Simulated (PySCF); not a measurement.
# Computed structure and properties of [Bi(NC)2]+

System: [Bi(NC)2]+ (singlet); start: template (C2v). Method: PySCF 2.14.0, RKS PBE0, Bi def2-SVP with ECP60, N def2-SVP, C def2-SVP; non-relativistic Hamiltonian with scalar-relativistic core potentials where named; density fitting; no spin-orbit coupling.

Input of the relaxation:

```python
mol = gto.M(atom='''
Bi     0.00000     0.00000    -0.22298
N      2.00330    -0.00000     0.67352
C      3.08040    -0.00000     1.15562
N     -2.00330     0.00000     0.67352
C     -3.08040     0.00000     1.15562''',
    basis={'Bi': 'def2-SVP', 'N': 'def2-SVP', 'C': 'def2-SVP'},
    ecp={'Bi': 'def2-SVP'},
    charge=1, spin=0)
mf = dft.RKS(mol, xc='PBE0')
mf.grids.atom_grid = (50, 194)
mf = mf.density_fit()  # fitting sets: Bi def2-universal-JKFIT, N def2-universal-JKFIT, C def2-universal-JKFIT
mf.conv_tol = 1e-08; mf.max_cycle = 55
mf.kernel(dm0)  # dm0: converged density of the start geometry
# quasi-Newton relaxation in Cartesian coordinates to a largest gradient under 0.00045 Eh/bohr, steps kept in the point group
```

Run from Python with OMP_NUM_THREADS=2; the lines above give its settings. Where DIIS fails, smearing, a level shift and second-order steps follow.
It took 58 s on 2 threads of Intel(R) Xeon(R) Platinum 8259CL CPU @ 2.50GHz (Skylake/Cascade Lake) (shared host), from the converged density of the start.

Course of the relaxation:

```csv
step,energy above end (eV),largest force component within the symmetry (eV/Å)
0,0.8322,3.248
1,0.5276,1.917
2,0.2179,1.259
3,0.0418,0.278
4,0.0251,0.322
5,0.0205,0.155
6,0.0157,0.251
7,0.0130,0.838
10,0.0028,0.394
11,0.0010,0.025
12,0.0005,0.035
13,0.0001,0.073
14,0.0000,0.012
15,0.0000,0.001
```
(The steps between are left out.)

Relaxed geometry (C2v):

```xyz
5

Bi    0.0000    0.0000   -0.7399
N     1.5385    0.0000    0.6620
C     2.4627    0.0000    1.4256
N    -1.5385    0.0000    0.6620
C    -2.4627    0.0000    1.4256
```

| contact | Å |
| --- | --- |
| Bi1–N2 (NC) | 2.081 |
| Bi1–N4 (NC) | 2.081 |

On the finer grid (75, 302):

The HOMO is -13.68 eV, the LUMO is -10.87 eV and the dipole about the centre of mass is 4.22 D. The set of Mulliken populations of Bi1 outside the core potential is s 3.89, p 7.44, d 10.13 and the D3(BJ) dispersion energy (not in the energies) is -0.138 eV.

| atom | Mulliken (e) | Löwdin (e) | spin (e) |
| --- | --- | --- | --- |
| Bi1 | 1.54 | 1.35 | 0.00 |
| N2 | -0.36 | -0.27 | 0.00 |
| C3 | 0.10 | 0.09 | 0.00 |
| N4 | -0.36 | -0.27 | 0.00 |
| C5 | 0.10 | 0.09 | 0.00 |

On the grid (50, 194), as all that follows. Harmonic modes: a minimum; lowest 69 cm⁻¹ (negative: unstable), highest 2085 cm⁻¹, zero-point energy 0.358 eV.

Taking off one NC (charge -1, singlet; the rest: singlet) in vacuum, both parts rigid, costs 14.67 eV; the small basis without counterpoise inflates it. Most of it is the attraction of opposite charges; other ways to part are cheaper, and one spin state was tried for the rest.

Rigid scan of NC along the line from its metal:

(distance to N2 (Å), energy (eV)): (1.78, 1.430), (1.88, 0.541), (1.98, 0.116), (2.08, 0.000), (2.18, 0.085), (2.28, 0.296), (2.48, 0.897), (2.78, 1.845), (3.18, 2.828), (3.68, 3.617)

One start shape was tried, so this needn't be the lowest isomer.
